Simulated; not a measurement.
The numbers below are computed, except where a source is named.
Bh73+, 34 electrons, occupied as [Ar] 3d10 4s2 4p4 (the NIST ground configuration).

Code: a radial shooting solver on a logarithmic mesh with Libxc functionals. Model: scalar-relativistic Kohn-Sham, PBE, spin-polarised, spherical densities, finite nucleus; open shells are filled with parallel spins first (spin-orbit coupling, left out, can overturn this in heavy ions); Fermi nuclear charge, rms radius 5.97 fm (estimated from 0.836 A^(1/3) + 0.57 fm).

Energy parts (eV):
total: -991867.40
kinetic: 1300074.52
electron-nucleus: -2425412.40
Hartree: 144934.39
exchange-correlation: -11463.91

Orbitals (lengths in bohr, moments of r in powers of bohr; <r^-3> diverges for s and p1/2):
\begin{tabular}{lrrrrr}
orbital & occ. & eigenvalue (eV) & <r^2> & <r> & <r^-3> \\ \hline
1s up & 1 & -174855.3 & 0.0001649 & 0.01069 & - \\
1s down & 1 & -174851.5 & 0.0001649 & 0.01069 & - \\
2s up & 1 & -38759.67 & 0.002405 & 0.04477 & - \\
2s down & 1 & -38757.47 & 0.002405 & 0.04477 & - \\
2p up & 3 & -31154.09 & 0.002386 & 0.04402 & 93590 \\
2p down & 3 & -31150.98 & 0.002386 & 0.04402 & 93570 \\
3s up & 1 & -13666.23 & 0.01514 & 0.1149 & - \\
3s down & 1 & -13663.07 & 0.01514 & 0.1149 & - \\
3p up & 3 & -11589.73 & 0.01730 & 0.1221 & 25170 \\
3p down & 3 & -11586.25 & 0.01729 & 0.1220 & 25170 \\
3d up & 5 & -10261.81 & 0.01445 & 0.1116 & 2379 \\
3d down & 5 & -10258.55 & 0.01444 & 0.1115 & 2379 \\
4s up & 1 & -6649.259 & 0.05885 & 0.2285 & - \\
4s down & 1 & -6634.626 & 0.05882 & 0.2284 & - \\
4p up & 3 & -5880.433 & 0.06804 & 0.2449 & 9149 \\
4p down & 1 & -5865.410 & 0.06808 & 0.2450 & 9153 \\
4d up & 0 & -5350.673 & 0.06731 & 0.2424 & 868.8 \\
4d down & 0 & -5336.529 & 0.06732 & 0.2424 & 870.2 \\
5s up & 0 & -3913.756 & 0.1652 & 0.3840 & - \\
5s down & 0 & -3907.138 & 0.1654 & 0.3843 & - \\
5p up & 0 & -3553.456 & 0.1886 & 0.4095 & 4304 \\
5p down & 0 & -3547.181 & 0.1889 & 0.4098 & 4304 \\
\end{tabular}

The highest occupied level is 4p down at -5865.4 eV. The spin density at the nucleus is -451.4 e/bohr^3 (1s -371.3, 2s 144.1, 3s 97.3, 4s -321.5). The density falls to 0.001 e/bohr^3 at r = 0.65 bohr. For comparison, the ionisation energy in NIST's Atomic Spectra Database is 5740 eV (theoretical). In exact Kohn-Sham theory the highest level is minus the ionisation energy, but local and semilocal functionals leave it too shallow, through self-interaction and a potential that decays too fast; potentials with the right tail come closer. The electron density at the nucleus is 2.568e+07 e/bohr^3 (large components only). Spin moment in Bohr magnetons: 2.

Cost: the run behind this needed 0.18 s on one thread (processor not recorded).
